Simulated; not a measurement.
All-electron atom: S IV in [Ne] 3s2 3p1 (the NIST ground configuration).

Method: Dirac Kohn-Sham, LDA (Slater exchange, Perdew-Wang correlation), spin-unpolarised, spherical densities, point nucleus; open shells are shared between the two j in proportion to 2j + 1; computed with a radial shooting solver on a logarithmic mesh with Libxc functionals.

Energy parts (eV):
total: -10757.204
kinetic: 10798.341
electron-nucleus: -25167.095
Hartree: 4239.999
exchange-correlation: -628.450

Orbitals (lengths in bohr, moments of r in powers of bohr; <r^-3> diverges for s and p1/2):
orbital      occ.  eigenvalue (eV)      <r>  <r^-3>      <r^4>
1s1/2           2        -2440.179  0.09714       -  0.0004165
2s1/2           2        -252.4032   0.4797       -     0.1359
2p1/2           2        -199.1369   0.4400       -     0.1261
2p3/2           4        -197.8674   0.4423   81.07     0.1284
3s1/2           2         -52.2800    1.519       -      10.85
3p1/2    0.333333         -40.5035    1.655       -      16.27
3p3/2    0.666667         -40.3668    1.660   8.776      16.45

The highest occupied level is 3p3/2 at -40.367 eV. For comparison, the ionisation energy in NIST's Atomic Spectra Database is 47.22 eV (semi-empirical). In exact Kohn-Sham theory the highest level is minus the ionisation energy, but local and semilocal functionals leave it too shallow, through self-interaction and a potential that decays too fast; potentials with the right tail come closer. The density falls to 0.001 e/bohr^3 at r = 3.10 bohr. Summed over all electrons, <r^2> = 10.50 bohr^2, which gives a Langevin (diamagnetic) susceptibility term of -8.31 x 10^-6 cm^3/mol.

Beside tabulated values, note that spin-unpolarised runs miss the spin-polarisation part of the exchange energy of open shells.

Time and hardware: the calculation behind this took 0.09 s on one thread (processor not recorded).
